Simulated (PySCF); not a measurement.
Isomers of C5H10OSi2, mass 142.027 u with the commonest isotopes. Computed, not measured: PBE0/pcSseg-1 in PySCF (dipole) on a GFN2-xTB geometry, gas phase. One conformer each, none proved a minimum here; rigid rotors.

Question: Order these by rotational constant C, largest first.
A. `[CH3:1][C:2]#[C:3][Si@@H:4]1[CH2:5][CH2:6][SiH2:7][O:8]1` with C3–Si4–C5–C6 -92°, Si4–C5–C6–Si7 -28°, C5–C6–Si7–O8 23°, C6–Si7–O8–Si4 -6°
B. `[CH3:1][C:2](=[O:3])[Si@@H:4]1[CH:5]=[CH:6][CH2:7][SiH2:8]1` with C1–C2–Si4–C5 39°
C. `[CH2:1]=[CH:2][CH2:3][C:4](=[C:5]=[O:6])[SiH2:7][SiH3:8]` with C1–C2–C3–C4 -116°, C2–C3–C4–C5 -98°, C3–C4–Si7–Si8 -68°
D. `[O:1]=[C:2]1[CH2:3][CH:4]=[C:5]([SiH2:6][SiH3:7])[CH2:8]1` with C4–C5–Si6–Si7 -119°

Answer: B (848.0 MHz), C (739.1 MHz), A (705.4 MHz), D (614.0 MHz).

Question: Order these by radius of gyration √(Σ m r²/M), smallest first.
A. `[CH3:1][C:2]#[C:3][Si@@H:4]1[CH2:5][CH2:6][SiH2:7][O:8]1` with C3–Si4–C5–C6 -92°, Si4–C5–C6–Si7 -28°, C5–C6–Si7–O8 23°, C6–Si7–O8–Si4 -6°
B. `[CH2:1]=[CH:2][CH2:3][C:4](=[C:5]=[O:6])[SiH2:7][SiH3:8]` with C1–C2–C3–C4 -116°, C2–C3–C4–C5 -98°, C3–C4–Si7–Si8 -68°
C. `[CH3:1][C:2](=[O:3])[Si@@H:4]1[CH:5]=[CH:6][CH2:7][SiH2:8]1` with C1–C2–Si4–C5 39°
D. `[O:1]=[C:2]1[CH2:3][CH:4]=[C:5]([SiH2:6][SiH3:7])[CH2:8]1` with C4–C5–Si6–Si7 -119°

Answer: C (2.173 Å), B (2.290 Å), A (2.366 Å), D (2.466 Å).

Question: Order these by out-of-plane moment Σ m c² = (Ia + Ib − Ic)/2, largest first.
A. `[CH3:1][C:2](=[O:3])[Si@@H:4]1[CH:5]=[CH:6][CH2:7][SiH2:8]1` with C1–C2–Si4–C5 39°
B. `[O:1]=[C:2]1[CH2:3][CH:4]=[C:5]([SiH2:6][SiH3:7])[CH2:8]1` with C4–C5–Si6–Si7 -119°
C. `[CH2:1]=[CH:2][CH2:3][C:4](=[C:5]=[O:6])[SiH2:7][SiH3:8]` with C1–C2–C3–C4 -116°, C2–C3–C4–C5 -98°, C3–C4–Si7–Si8 -68°
D. `[CH3:1][C:2]#[C:3][Si@@H:4]1[CH2:5][CH2:6][SiH2:7][O:8]1` with C3–Si4–C5–C6 -92°, Si4–C5–C6–Si7 -28°, C5–C6–Si7–O8 23°, C6–Si7–O8–Si4 -6°

Answer: D (78.33 u·Å²), A (74.96 u·Å²), C (60.94 u·Å²), B (40.45 u·Å²).

| SMILES | point group | Ia (u·Å²) | Ib (u·Å²) | Ic (u·Å²) | κ | μa (D) | μb (D) | μc (D) |
| --- | --- | --- | --- | --- | --- | --- | --- | --- |
| CC(=O)[Si@@H]1C=CC[SiH2]1 | C1 | 211.17 | 534.72 | 595.97 | -0.87 | 2.85 | 1.34 | 1.49 |
| CC#C[Si@@H]1CC[SiH2]O1 | C1 | 180.94 | 692.16 | 716.44 | -0.98 | 1.19 | 1.16 | 1.51 |
| C=CCC(=C=O)[SiH2][SiH3] | C1 | 337.31 | 468.38 | 683.81 | -0.10 | 1.37 | 1.08 | 0.64 |
| O=C1CC=C([SiH2][SiH3])C1 | C1 | 173.60 | 730.34 | 823.04 | -0.93 | 1.55 | 1.84 | 0.40 |

Run times: 4 timed runs behind this (PBE0/pcSseg-1 NMR shielding; inputs of 18 atoms) took 34 to 64 s of wall time each, on one thread of various Arm Neoverse processors. The hosts were shared with other jobs, which can slow a run.
